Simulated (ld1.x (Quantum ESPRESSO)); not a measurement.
# Md: PAW pseudisation with PBEsol, scalar-relativistic reference atom.

| Property | Result |
| --- | --- |
| Element | Md (Z = 101) |
| Generator | ld1.x (Quantum ESPRESSO) 7.5 |
| Type | PAW |
| Functional | PBEsol |
| Relativity | scalar-relativistic |
| Frozen core | [Xe] 4f14 5d10 5f12 |
| Valence charge | 11 |
| Reference configuration | 6s2 6p6 6d1 7s1 7p0 (charge +1) |
| Partial waves | 6s (bound): rcut 1.55, rcutus 1.85 bohr; 7s (bound): rcut 1.55, rcutus 1.85 bohr; 6p (bound): rcut 2.30, rcutus 2.75 bohr; 7p (bound, empty): rcut 2.30, rcutus 2.75 bohr; 6d (bound): rcut 2.90, rcutus 4.00 bohr; 6d channel at 0.25 Ry: rcut 2.90, rcutus 4.00 bohr |
| Local potential | all-electron potential smoothed inside 3.10 bohr (lloc = -1) |
| Core correction | a·sin(br)/r model core, default radius (ld1.x builds one for every PAW set, though the input has nlcc=.false.) |
| Augmentation charge | BESSEL, radius 1.30 bohr |

(1) Estimate the cutoffs (Ry, on a coarse ladder) from which the occupation-weighted sum of valence levels, in a spherical-Bessel basis at the reference potential, stays within 10 and 1 mRy of its value at 400 Ry.

(2) Does the potential have ghost states?

(3) Is the overlap operator S = 1 + Σ q|β⟩⟨β| positive definite (Bessel basis up to 400 Ry)?

## Answers

(1) 18 Ry and 30 Ry.

(2) No extra level below or beside the all-electron valence levels (s, p, d, f tested).

(3) Yes: its lowest eigenvalue is 0.09 (p channel).

Its largest configuration-test error is +7.2 meV (6s2 6p6 6d1 7s2 7p0). Test run stopped at test 4 of 7 (negative rho), 2 before it not solved. Not counted: 6s2 6p6 6d1 7s0 7p0 (solver errors, printed error -579 eV); 6s2 6p6 6d0 7s0 7p0 (solver errors, printed error -489 eV).

Cost: the run behind this took 14 s on one thread (processor not recorded).
